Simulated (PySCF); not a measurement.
Isomers of C7H6NPS, mass 166.996 u with the commonest isotopes. Computed with PBE0/pcSseg-1 in PySCF (dipole) on a GFN2-xTB geometry, gas phase. One conformer each, none proved a minimum here; rigid rotors.

Question: Order these by radius of gyration √(Σ m r²/M), smallest first.
A. `[CH3:1][S:2][c:3]1[cH:4][cH:5][cH:6][p:7][c:8]1[C:9]#[N:10]` with C1–S2–C3–C4 -2°
B. `[CH3:1][S:2][c:3]1[cH:4][cH:5][cH:6][c:7]([C:8]#[N:9])[p:10]1` with C1–S2–C3–C4 180°
C. `[CH:1]#[C:2][c:3]1[n:4][c:5]([S:6][CH3:7])[cH:8][cH:9][p:10]1` with N4–C5–S6–C7 0°

Answer: A (2.338 Å), C (2.426 Å), B (2.456 Å).

Question: Order these by rotational constant A, largest first.
A. `[CH3:1][S:2][c:3]1[cH:4][cH:5][cH:6][p:7][c:8]1[C:9]#[N:10]` with C1–S2–C3–C4 -2°
B. `[CH:1]#[C:2][c:3]1[n:4][c:5]([S:6][CH3:7])[cH:8][cH:9][p:10]1` with N4–C5–S6–C7 0°
C. `[CH3:1][S:2][c:3]1[cH:4][cH:5][cH:6][c:7]([C:8]#[N:9])[p:10]1` with C1–S2–C3–C4 180°

Answer: C (1996 MHz), B (1506 MHz), A (1410 MHz).

Question: Order these by dipole moment, smallest first.
A. `[CH3:1][S:2][c:3]1[cH:4][cH:5][cH:6][p:7][c:8]1[C:9]#[N:10]` with C1–S2–C3–C4 -2°
B. `[CH3:1][S:2][c:3]1[cH:4][cH:5][cH:6][c:7]([C:8]#[N:9])[p:10]1` with C1–S2–C3–C4 180°
C. `[CH:1]#[C:2][c:3]1[n:4][c:5]([S:6][CH3:7])[cH:8][cH:9][p:10]1` with N4–C5–S6–C7 0°

Answer: C (0.72 D), B (4.54 D), A (6.57 D).

| SMILES | point group | Ia (u·Å²) | Ib (u·Å²) | Ic (u·Å²) | κ | μa (D) | μb (D) | μc (D) |
| --- | --- | --- | --- | --- | --- | --- | --- | --- |
| CSc1cccpc1C#N | – | 358.41 | 555.91 | 911.00 | -0.17 | 0.99 | 6.49 | 0.03 |
| CSc1cccc(C#N)p1 | Cs | 253.20 | 755.46 | 1005.44 | -0.78 | 3.90 | 2.32 | 0.01 |
| C#Cc1nc(SC)ccp1 | Cs | 335.50 | 648.65 | 980.95 | -0.47 | 0.71 | 0.08 | 0.00 |

Cost: 3 timed runs behind this (PBE0/pcSseg-1 NMR shielding; inputs of 16 atoms) took 44 to 53 s of wall time each, on one thread of Arm Neoverse V1 or Intel Xeon Platinum 8488C. The hosts were shared with other jobs.
